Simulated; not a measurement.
RhCl tetraazaporphyrin (C₁₆H₈ClN₈Rh), relaxed as a triplet with UKS PBE-D4/def2-SVP, starting from the PBE-D4/def2-SVP geometry of the neutral singlet. Force threshold 0.03 eV/Å.

In the def2 sets Rh takes a core potential; there is no spin–orbit coupling. Single mean-field runs in def2-SVP are fitted with def2-universal-jkfit. At PBE-D4/def2-SVP a singlet of charge 0 lies 0.85 eV below the triplet, each at its own geometry.

Start:

Cartesian coordinates in Å:
```
C 2.173 -2.655 2.478
C 3.004 -2.638 1.389
C 2.391 -1.768 0.389
N 2.926 -1.499 -0.800
C 2.357 -0.713 -1.712
C 2.933 -0.422 -3.022
C 2.072 0.427 -3.666
C 0.950 0.675 -2.764
N -0.080 1.468 -3.048
C -1.104 1.682 -2.225
C -2.244 2.542 -2.534
C -3.074 2.525 -1.445
C -2.462 1.655 -0.444
N -2.981 1.410 0.757
C -2.423 0.607 1.660
C -2.991 0.328 2.976
C -2.131 -0.522 3.619
C -1.016 -0.782 2.712
N 0.025 -1.558 3.004
C 1.033 -1.796 2.169
N 1.193 -1.301 0.890
N -1.244 -0.100 1.533
N -1.288 1.149 -0.965
N 1.151 -0.050 -1.607
H 2.282 -3.194 3.426
H 3.954 -3.160 1.233
H 3.881 -0.844 -3.371
H 2.149 0.866 -4.666
H -2.358 3.072 -3.485
H -4.030 3.038 -1.292
H -3.941 0.748 3.323
H -2.209 -0.964 4.619
Rh -0.003 -0.005 -0.002
Cl 1.103 1.778 0.872
```

| step | energy (eV) | largest force component (eV/Å) | SCF passes |
| --- | --- | --- | --- |
| 1 | -44114.6511 | 2.117 | 74 |
| 2 | -44114.8386 | 0.479 | 44 |
| 3 | -44114.8552 | 0.181 | 43 |
| 4 | -44114.8688 | 0.457 | 45 |
| 5 | -44114.8790 | 0.267 | 36 |
| 6 | -44114.8815 | 0.172 | 34 |
| 7 | -44114.8867 | 0.026 | 34 |

Force components are those of the run's own axes.

End:

Cartesian coordinates in Å:
```
C 2.1345 -2.6768 2.4534
C 2.9697 -2.6599 1.3582
C 2.3780 -1.7728 0.3733
N 2.9221 -1.5038 -0.8135
C 2.3762 -0.6850 -1.7082
C 2.9270 -0.4419 -3.0443
C 2.0681 0.4058 -3.6863
C 0.9754 0.6999 -2.7550
N -0.0757 1.4583 -3.0545
C -1.1004 1.6632 -2.2266
C -2.2491 2.4925 -2.5435
C -3.0842 2.4760 -1.4481
C -2.4637 1.6351 -0.4405
N -2.9873 1.3990 0.7623
C -2.4094 0.6317 1.6822
C -3.0123 0.3047 2.9773
C -2.1536 -0.5432 3.6191
C -1.0070 -0.7507 2.7303
N 0.0123 -1.5602 3.0048
C 1.0162 -1.7985 2.1606
N 1.1946 -1.2738 0.8917
N -1.1951 -0.0091 1.5866
N -1.2673 1.1569 -0.9487
N 1.2133 0.0384 -1.5722
H 2.2449 -3.2216 3.3976
H 3.9174 -3.1878 1.2039
H 3.8527 -0.9007 -3.4089
H 2.1211 0.8088 -4.7037
H -2.3705 3.0197 -3.4963
H -4.0427 2.9862 -1.3024
H -3.9853 0.6874 3.3046
H -2.2539 -1.0224 4.5993
Rh 0.0720 0.1158 0.0567
Cl 1.2622 2.0286 0.9909
```

By distances, no bond broke or formed. The bond that changes most is Rh33–Cl34, from 2.27 to 2.44 Å (atoms count from 1).

No frequencies were taken in this run, so the end may be a saddle point.

Run time 79 s (2 threads of AMD EPYC 7R13 on a shared host and a share (18 GiB) of an NVIDIA H100 80GB HBM3), peak host memory 0.95 GiB.
